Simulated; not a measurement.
Reactions of `F[SiH]([SeH])O[SiH3]`.

Program: an electronic-structure code. Geometries: PBE0-D4/def2-TZVP. ΔE: electronic, gas phase. CCSD(T)/CBS is the MP2 limit (def2-TZVPP, def2-QZVPP) plus CCSD(T) − MP2 in def2-TZVPP, frozen cores. This one scheme is used for every species. Functionals use def2-TZVPP. B3LYP here is the variant with VWN-RPA as its local correlation; programs differ in this. For Ge, Se outer-core shells are correlated without core-valence functions, which leaves a few kJ/mol of doubt a bond. Scalar relativity is left out up to krypton. Each species was taken in one conformer, which may not be the lowest.

| reaction | HF/CBS(def2) (kJ/mol) | r2SCAN-D4 (kJ/mol) | MP2/CBS(def2) (kJ/mol) | B3LYP-D4 (kJ/mol) |
| --- | --- | --- | --- | --- |
| `F[SiH]([SeH])O[SiH3]` + CH₄ → `C[SiH](F)[SeH]` + `O[SiH3]` | 142 | 125 | 127 | 130 |
| `F[SiH]([SeH])O[SiH3]` + `O=[CH][GeH3]` → `O=[CH][GeH2][SeH]` + `F[SiH2]O[SiH3]` | -8 | 6 | 3 | 1 |
| `F[SiH]([SeH])O[SiH3]` + `C[SiH2][AlH][OH]` → `C[SiH2][AlH][O][SiH3]` + `O[SiH](F)[SeH]` | -10 | -9 | -6 | -8 |
| `F[SiH]([SeH])O[SiH3]` + `CCO` → `CCO[SiH3]` + `O[SiH](F)[SeH]` | 16 | 9 | 12 | 12 |
| `F[SiH]([SeH])O[SiH3]` + `OCS[SiH3]` → `[SiH3]OCS[SiH3]` + `O[SiH](F)[SeH]` | 23 | 18 | 17 | 17 |
| `F[SiH]([SeH])O[SiH3]` + `NC(O)(O)F` → `OC(O)(F)N[SiH3]` + `O[SiH](F)[SeH]` | 75 | 57 | 58 | 60 |
| `F[SiH]([SeH])O[SiH3]` + H₂O → `O[SiH](F)[SeH]` + `O[SiH3]` | 17 | 12 | 20 | 17 |

(1) Give the CCSD(T)/CBS values in the same order. (Estimate.)

Largest T1 diagnostic: 0.014, for `O=[CH][GeH3]`.

## Answers

(1) The calculation gave: 126, 5, -7, 13, 19, 60, 20 kJ/mol.

Wall times of runs on species here (3 to 14 atoms): PBE0-D4/def2-TZVPP single point (17 runs), 0.2 to 4.3 s each; B3LYP-D4/def2-TZVPP single point (17 runs), 0.25 to 6.5 s each; PBE0-D4/def2-TZVP relaxation (17 runs), 0.8 s to 3.4 min each; PBE0-D4/def2-TZVP vibrational analysis (14 runs), 0.8 s to 3 min each. They ran on 2 to 4 threads of various AMD EPYC, Arm Neoverse and Intel Xeon processors (where recorded). Some hosts were shared, so the times are rough. The program was a development build.
